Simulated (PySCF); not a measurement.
Field gradients from PBE0/pcSseg-1 densities (PySCF, non-relativistic) at GFN2-xTB geometries, isolated species, one conformer each; χzz is the principal value of largest magnitude, with Q(14N) = 0.02044 b, Q(17O) = −0.0256 b. GFN2-xTB bond lengths can be off by several hundredths of an ångström, more for odd bonds, and the gradients follow them. With a basis this small, the couplings can be 20 % off.

Question: Rank these 14N sites by the size of the quadrupole coupling, smallest first.
A. N5 (pyridine-type nitrogen) in `[N:1]#[C:2][c:3]1[n:4][n:5][cH:6][n:7][c:8]1[SiH3:9]`
B. The silicon-bound nitrogen of `C=C(C)[SiH2]CN(C)[SiH3]`
C. N8 (ring nitrogen) in `[CH3:1][c:2]1[cH:3][cH:4][c:5]2[n-:6][n:7][n:8][c:9]2[c:10]1[CH3:11]`
D. N5 (pyridine-type nitrogen) in `[CH:1]#[C:2][c:3]1[s:4][n:5][n:6][c:7]1[O:8][CH3:9]`
E. N6 (two-coordinate ring nitrogen) in `[N:1]#[C:2][c:3]1[cH:4][n:5][n-:6][c:7]1[CH:8]1[CH2:9][CH2:10][CH2:11]1`
F. The pyridine-type nitrogen of `[CH2+]c1ccnc(C)c1`

Answer: C (4.221 MHz), E (4.545 MHz), D (4.803 MHz), B (5.423 MHz), A (6.139 MHz), F (6.811 MHz).

Q: These 17O couplings (χzz in MHz, η) are listed in rising order: (-11.47, 0.70); (-8.318, 0.23); (-7.828, 0.11); (9.831, 0.01); (10.51, 0.33). Assign them to: the ketone oxygen of `CCCC(=O)/C(Cl)=C\[SiH2]C`; the amide oxygen of `CC/C=C(\C(N)=O)C(C)C`; the oxygen bonded to S of `[H]/N=C\CS(=O)(=O)[O-]`; the furan-type oxygen of `C[Si](C)(C)c1nnco1`; the aryl ether oxygen of `C#Cc1snnc1OC`.

A: -11.47 MHz, η 0.70: the aryl ether oxygen of `C#Cc1snnc1OC`; -8.318 MHz, η 0.23: the oxygen bonded to S of `[H]/N=C\CS(=O)(=O)[O-]`; -7.828 MHz, η 0.11: the furan-type oxygen of `C[Si](C)(C)c1nnco1`; 9.831 MHz, η 0.01: the amide oxygen of `CC/C=C(\C(N)=O)C(C)C`; 10.51 MHz, η 0.33: the ketone oxygen of `CCCC(=O)/C(Cl)=C\[SiH2]C`.

All sites together:

```tsv
nucleus	site	Vzz (au)	η	χzz (MHz)
14N	N8 (ring nitrogen) in [CH3:1][c:2]1[cH:3][cH:4][c:5]2[n-:6][n:7][n:8][c:9]2[c:10]1[CH3:11]	-0.879	0.48	-4.221
14N	the silicon-bound nitrogen of C=C(C)[SiH2]CN(C)[SiH3]	-1.129	0.37	-5.423
14N	N6 (two-coordinate ring nitrogen) in [N:1]#[C:2][c:3]1[cH:4][n:5][n-:6][c:7]1[CH:8]1[CH2:9][CH2:10][CH2:11]1	-0.946	0.41	-4.545
14N	N5 (pyridine-type nitrogen) in [N:1]#[C:2][c:3]1[n:4][n:5][cH:6][n:7][c:8]1[SiH3:9]	-1.278	0.18	-6.139
14N	the pyridine-type nitrogen of [CH2+]c1ccnc(C)c1	-1.418	0.66	-6.811
14N	N5 (pyridine-type nitrogen) in [CH:1]#[C:2][c:3]1[s:4][n:5][n:6][c:7]1[O:8][CH3:9]	-1.000	0.43	-4.803
17O	the ketone oxygen of CCCC(=O)/C(Cl)=C\[SiH2]C	-1.747	0.33	10.51
17O	the amide oxygen of CC/C=C(\C(N)=O)C(C)C	-1.634	0.01	9.831
17O	the oxygen bonded to S of [H]/N=C\CS(=O)(=O)[O-]	1.383	0.23	-8.318
17O	the furan-type oxygen of C[Si](C)(C)c1nnco1	1.301	0.11	-7.828
17O	the aryl ether oxygen of C#Cc1snnc1OC	1.907	0.70	-11.47
```

Timing: 10 timed runs behind this (PBE0/pcSseg-1 NMR shielding; inputs of 11 to 25 atoms) took 14 s to 2.7 min of wall time each (median 98 s), on one thread of various Arm Neoverse and Intel Xeon processors (where recorded). Some hosts were shared with other jobs.
